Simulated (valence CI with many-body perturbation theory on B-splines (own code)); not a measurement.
## Hyperfine factors and g values of Fr16+

Computed by relativistic CI+MBPT: three valence electrons over a frozen Dirac-Fock core [Xe] 4f14, a basis of 7 s, 7 p, 8 d, 6 f, 4 g, 1 h functions for each j, with the one-electron correlation potential Σ1 (screened to all orders), the two-electron term Σ2, the three-electron term Σ3, Breit, model QED; selected single and double excitations, second order for the rest, scaled by the run's own slope (own B-spline code, finite nucleus).

No measured spectrum was set against this ion. As an estimate, terms of the open shell hold to 2 to 4 % of their energy, and close levels can change places. Excitations out of the core, of the other parity, are not computed and may begin above about 64.3 eV (a cautious bound); beyond it only levels of the ground parity were kept, without lifetimes.

A/g_I is the dipole constant over the nuclear g factor μ/I (μ in nuclear magnetons, uniformly magnetised nucleus), B/Q the quadrupole constant per barn. Both hold the static response of the core; the bare values leave it out. Large factors of s and p1/2 electrons are usually good to 5 to 10 %; those of open d and f shells near neutrality can be off by tens of per cent, and small factors of p3/2, d and f electrons come from cancelling terms and can be off by a factor of two or in sign, in half-filled shells by more. B is blank for J = 1/2, where it vanishes, and for nearly pure S terms. Energies count from the lowest level.

Levels are named by their leading jj configuration (3d3/2^4 stands for four electrons in 3d with j = 3/2), which in mixed levels can hold well under half, so a name can repeat and another be missing. Letters in brackets count levels of one name in rising energy.

```csv
Level,E (cm⁻¹),g,A/g_I (MHz),A/g_I bare,B/Q (MHz/b),B/Q bare
(5d3/2^3) J=3/2,0,0.649,9240,8090,-5250,-4750
(5d3/2^2 5d5/2) J=5/2 [a],40647,1.050,4260,4530,-2970,-2730
(5d3/2^2 5d5/2) J=3/2,50804,1.242,2500,3580,-1600,-1440
(5d3/2^2 5d5/2) J=7/2,54849,1.079,4320,4770,1160,933
(5d3/2^2 5d5/2) J=9/2,57296,1.069,4610,5050,5550,4800
(5d3/2^2 5d5/2) J=1/2,57940,1.909,-7070,-3890,,
(5d3/2^2 5d5/2) J=5/2 [b],86118,1.378,829,2390,7710,6790
(5d3/2 5d5/2^2) J=7/2 [a],96407,1.079,3570,3870,148,132
(5d3/2 5d5/2^2) J=9/2,102050,1.141,3240,3840,1890,1590
(5d3/2 5d5/2^2) J=3/2 [a],109080,1.146,3550,4250,-5690,-5080
(5d3/2 5d5/2^2) J=1/2,112930,1.425,-2680,-1500,,
(5d3/2 5d5/2^2) J=11/2,116970,1.090,3930,4360,12200,10900
(5d3/2 5d5/2^2) J=5/2 [a],118500,1.186,1320,1830,8370,7500
(5d3/2 5d5/2^2) J=5/2 [b],126460,1.107,4030,4580,-2700,-2430
(5d3/2 5d5/2^2) J=7/2 [b],130010,1.108,3920,4450,2690,2460
(5d3/2 5d5/2^2) J=3/2 [b],152880,1.035,5620,6050,5370,4820
(5d5/2^3) J=9/2,156460,1.141,2690,3190,1580,1440
(5d5/2^3) J=3/2,179520,0.987,4570,4520,2850,2570
(5d5/2^3) J=5/2,193480,1.160,2590,3190,1580,1450
(5d3/2^2 6s) J=3/2,653420,0.484,-39800,-37100,643,590
(5d3/2^2 6s) J=5/2,658690,1.024,55000,51400,459,425
(5d3/2^2 6s) J=1/2,686740,2.220,242000,226000,,
(5d3/2 5d5/2 6s) J=7/2 [a],704260,1.223,37300,35300,2340,2000
(5d3/2 5d5/2 6s) J=5/2 [a],708460,0.992,-23400,-21100,2070,1770
(5d3/2 5d5/2 6s) J=3/2 [a],720270,1.497,24500,23900,4260,3740
(5d3/2 5d5/2 6s) J=5/2 [b],720550,1.308,46600,44000,-2970,-2750
(5d3/2 5d5/2 6s) J=9/2,722930,1.219,31600,30100,10600,9430
(5d3/2 5d5/2 6s) J=3/2 [b],727590,1.174,11000,10900,-3480,-3160
(5d3/2 5d5/2 6s) J=7/2 [b],728820,0.982,-21000,-18800,11200,10100
(5d3/2 5d5/2 6s) J=1/2,732080,1.149,-77200,-71000,,
(5d5/2^2 6s) J=9/2,766430,1.224,30600,29000,9270,8290
(5d5/2^2 6s) J=7/2,773690,1.062,-24200,-21800,7150,6370
(5d5/2^2 6s) J=5/2,776700,1.358,52200,49200,-4180,-3700
(5d5/2^2 6s) J=3/2,782960,1.107,-46500,-42200,-3490,-3120
(5d5/2^2 6s) J=1/2,816540,1.967,250000,233000,,
```

The run behind this took 1.7 min on one thread of Intel Xeon at 2.3 GHz. The host was shared with other jobs, which can slow a run.
